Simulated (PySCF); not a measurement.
BeH₆O₂Si₂, SMILES [SiH3][O][Be][O][SiH3]. Heavy atoms are numbered as in [Be:1]([O:2][SiH3:3])[O:7][SiH3:8]. Hydrogens are named by the atom that carries them.

Coordinates come from a B3LYP-D3(BJ)/def2-SVP optimisation. The structure was generated by enumeration; whether it is a known compound was not checked. One conformer was computed; it need not be the lowest.

The numbers are results of PBE/def2-TZVP (PySCF), not measurements.

ESP charges are fitted to the potential on shells at 1.4 to 2.0 van der Waals radii. Atomic charges (e), one atom of each kind:

| atom | meta-Löwdin | Mulliken | IAO | Löwdin | ESP fit |
|---|---|---|---|---|---|
| Be1 | 1.46 | 0.06 | 1.64 | … | 0.67 |
| O2 | -1.12 | -0.10 | -1.22 | … | -0.45 |
| Si3 (SiH3) | 0.70 | 0.18 | 0.83 | … | 0.28 |
| H on Si3 | -0.11 | -0.04 | -0.14 | … | -0.06 |

Q: Some entries are withheld; supply them. (An estimate is asked for; the answer gives what the named calculation found.)

A: 
- Be1, Löwdin: 0.03
- O2, Löwdin: -0.03
- Si3 (SiH3), Löwdin: 0.14
- H on Si3, Löwdin: -0.04
